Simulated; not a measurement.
The actinium ion Ac72+, configuration [Ne] 3s2 3p5 (the NIST ground configuration).

Method: Dirac Kohn-Sham, relativistic LDA (MacDonald-Vosko exchange, VWN5 correlation), spin-unpolarised, spherical densities, finite nucleus; open shells fill j = l - 1/2 first; Fermi nuclear charge, rms radius 5.6697 fm; computed with a radial shooting solver on a logarithmic mesh with Libxc functionals.

Energy parts (hartree):
part                       energy
total                 -19378.3771
kinetic                24246.3178
electron-nucleus      -45243.4230
Hartree                 1775.1031
exchange-correlation    -156.3751

Orbitals (lengths in bohr, moments of r in powers of bohr):
| orbital | occ. | eigenvalue (hartree) | <1/r> | small-component weight |
|---|---|---|---|---|
| 1s1/2 | 2 | -4123.048 | 115.0 | 1.17e-01 |
| 2s1/2 | 2 | -941.4586 | 29.14 | 2.78e-02 |
| 2p1/2 | 2 | -918.3219 | 29.03 | 2.79e-02 |
| 2p3/2 | 4 | -798.6669 | 22.07 | 2.40e-02 |
| 3s1/2 | 2 | -373.2055 | 11.44 | 1.08e-02 |
| 3p1/2 | 2 | -364.5310 | 11.35 | 1.08e-02 |
| 3p3/2 | 3 | -332.5370 | 9.441 | 9.72e-03 |

The highest occupied level is 3p3/2 at -9048.8 eV. The density falls to 0.001 e/bohr^3 at r = 0.47 bohr. The electron density at the nucleus is 4.745e+06 e/bohr^3. For comparison, the ionisation energy in NIST's Atomic Spectra Database is 9120 eV (theoretical). In exact Kohn-Sham theory the highest level is minus the ionisation energy, but local and semilocal functionals leave it too shallow, through self-interaction and a potential that decays too fast; potentials with the right tail come closer.

Beside tabulated values, note that spin-unpolarised runs miss the spin-polarisation part of the exchange energy of open shells.

Cost: the run behind this took 0.05 s of wall time on one thread (processor not recorded).
